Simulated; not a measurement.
Calculated with an electronic-structure code (gas phase, PBE0-D4/def2-TZVP geometries, no zero-point term in ΔE). CBS: MP2 limit from def2 TZ/QZ plus the TZ coupled-cluster correction, frozen cores. This one scheme is used for every species. Functionals use def2-TZVPP. Each species was taken in one conformer, which may not be the lowest.

`CB[SiH](F)F` + `O[SiH](O)O` → `O[SiH](O)O[SiH](F)F` + `BC`  (cleavage of the Si–B bond)

CCSD(T)/CBS gives -1.73 eV.

Q: Another level gave -1.74 eV. Which?
A. PBE0-D4/def2-TZVPP
B. r2SCAN-D4/def2-TZVPP
C. B2PLYP/def2-TZVPP
D. PBE/def2-TZVPP

A: C. B2PLYP -1.74, r2SCAN-D4 -1.70, PBE0-D4 -1.58, PBE -1.44 eV.

Largest T1 diagnostic among the species: 0.012.

From PBE to PBE0 (25 % exact exchange), in def2-TZVPP and without D4, ΔE moves by −0.11 eV. In def2-TZVPP, CCSD(T) changes the Hartree–Fock value by +0.23 eV (the triples alone add +0.03 eV) and MP2 changes it by +0.16 eV. The D4 term adds −0.04 eV with B3LYP and −0.03 eV with PBE0; it sums over pairs of atoms, weighted by their polarisabilities, and B3LYP, whose exchange is more repulsive, gets the larger term.

B3LYP here is the variant with VWN-RPA as its local correlation; programs differ in this.

CCSD(T)/CBS has its own doubt, a few kJ/mol and more with outer-core shells, so smaller differences from it don't rank the levels.

Wall times of runs on species here: PBE0-D4/def2-TZVP vibrational analysis (3 runs), 38 s to 1.8 min each. They ran on 2 threads (processor not recorded), plus one NVIDIA H100 GPU for one of the runs. Some shared GPUs; development build.
